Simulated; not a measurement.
Program: an electronic-structure code.

input.yaml

```yaml
crystal:
  lattice:
    - [7.53, 0.0, 0.0]
    - [-3.765, 6.521171, 0.0]
    - [0.0, 0.0, 12.0]
  atoms:
    - { symbol: B, position: [0.00209292, 0.00216011, 0.07993788] }
    - { symbol: "N", position: [0.22356109, 0.11210753, 0.07775602] }
    - { symbol: B, position: [0.00133813, 0.33430003, 0.07896689] }
    - { symbol: "N", position: [0.22341273, 0.44530076, 0.07884144] }
    - { symbol: B, position: [0.00184082, 0.66684424, 0.07956086] }
    - { symbol: "N", position: [0.22343214, 0.77857303, 0.0786728] }
    - { symbol: B, position: [0.33447999, 0.0009107, 0.07870475] }
    - { symbol: "N", position: [0.55675172, 0.11195966, 0.07885324] }
    - { symbol: B, position: [0.33451515, 0.33418142, 0.07821004] }
    - { symbol: "N", position: [0.55661266, 0.44515875, 0.07780146] }
    - { symbol: B, position: [0.33439575, 0.6673659, 0.07900908] }
    - { symbol: "N", position: [0.55668827, 0.77858851, 0.07936023] }
    - { symbol: B, position: [0.66780752, 0.00092641, 0.0791269] }
    - { symbol: "N", position: [0.89012209, 0.11202537, 0.07930905] }
    - { symbol: B, position: [0.66781339, 0.33422709, 0.07870037] }
    - { symbol: "N", position: [0.89013684, 0.445265, 0.07861213] }
    - { symbol: B, position: [0.6665424, 0.6666119, 0.07989739] }
    - { symbol: "N", position: [0.89003753, 0.77865049, 0.08084525], spin: 0.07 }
    - { symbol: S, position: [0.89603971, 0.77583218, 0.3194783], spin: 0.12 }
    - { symbol: H, position: [0.78862914, 0.87481392, 0.30668863] }
magnetization:
  spin_polarized: true
basis:
  ecutwfc: 420.0
kpoints:
  mp_grid: { grid: [2, 2, 1] }
hamiltonian:
  xc: pbe
  dispersion: d3bj
scf:
  occupations: { method: fermi_dirac, width: 0.05 }
  lower_state_search: "off"
  max_iter: 84
neb:
  images: 3
  f_tol: 0.05
  max_iterations: 8
  order_check: false
  final_atoms:
    - { symbol: B, position_ang: [0.00114085, 0.00092641, 0.0791269] }
    - { symbol: "N", position_ang: [0.22345542, 0.11202537, 0.07930905] }
    - { symbol: B, position_ang: [0.00114672, 0.33422709, 0.07870037] }
    - { symbol: "N", position_ang: [0.22347017, 0.445265, 0.07861213] }
    - { symbol: B, position_ang: [-0.00012427, 0.6666119, 0.07989739] }
    - { symbol: "N", position_ang: [0.22337086, 0.77865049, 0.08084525] }
    - { symbol: B, position_ang: [0.33542625, 0.00216011, 0.07993788] }
    - { symbol: "N", position_ang: [0.55689442, 0.11210753, 0.07775602] }
    - { symbol: B, position_ang: [0.33467146, 0.33430003, 0.07896689] }
    - { symbol: "N", position_ang: [0.55674606, 0.44530076, 0.07884144] }
    - { symbol: B, position_ang: [0.33517415, 0.66684424, 0.07956086] }
    - { symbol: "N", position_ang: [0.55676547, 0.77857303, 0.0786728] }
    - { symbol: B, position_ang: [0.66781332, 0.0009107, 0.07870475] }
    - { symbol: "N", position_ang: [0.89008505, 0.11195966, 0.07885324] }
    - { symbol: B, position_ang: [0.66784848, 0.33418142, 0.07821004] }
    - { symbol: "N", position_ang: [0.88994599, 0.44515875, 0.07780146] }
    - { symbol: B, position_ang: [0.66772908, 0.6673659, 0.07900908] }
    - { symbol: "N", position_ang: [0.8900216, 0.77858851, 0.07936023] }
    - { symbol: S, position_ang: [1.22937304, 0.77583218, 0.3194783] }
    - { symbol: H, position_ang: [1.12196247, 0.87481392, 0.30668863] }
```

Command:

```bash
$ dft run input.yaml --threads 2 --pin off --max-ram 5120MiB --backend cpu --events-out ev --progress --plain --runs-dir out
```

Q: What does the program answer?

A: The program refused the input.

```
Error: 20 input errors — fix all and re-run
  1. invalid value for `neb.final_atoms`: atom 0 takes position alone, and under basis.gaussian position_ang alone
  2. invalid value for `neb.final_atoms`: atom 1 takes position alone, and under basis.gaussian position_ang alone
  3. invalid value for `neb.final_atoms`: atom 2 takes position alone, and under basis.gaussian position_ang alone
  4. invalid value for `neb.final_atoms`: atom 3 takes position alone, and under basis.gaussian position_ang alone
  5. invalid value for `neb.final_atoms`: atom 4 takes position alone, and under basis.gaussian position_ang alone
  6. invalid value for `neb.final_atoms`: atom 5 takes position alone, and under basis.gaussian position_ang alone
  7. invalid value for `neb.final_atoms`: atom 6 takes position alone, and under basis.gaussian position_ang alone
[...]
 18. invalid value for `neb.final_atoms`: atom 17 takes position alone, and under basis.gaussian position_ang alone
 19. invalid value for `neb.final_atoms`: atom 18 takes position alone, and under basis.gaussian position_ang alone
 20. invalid value for `neb.final_atoms`: atom 19 takes position alone, and under basis.gaussian position_ang alone
```

The PBE-D3(BJ) path search behind this (20 atoms in its input) lasted 0.03 s of wall time on 2 threads of Arm Neoverse N1. The host was shared with other jobs. The program was a development build.
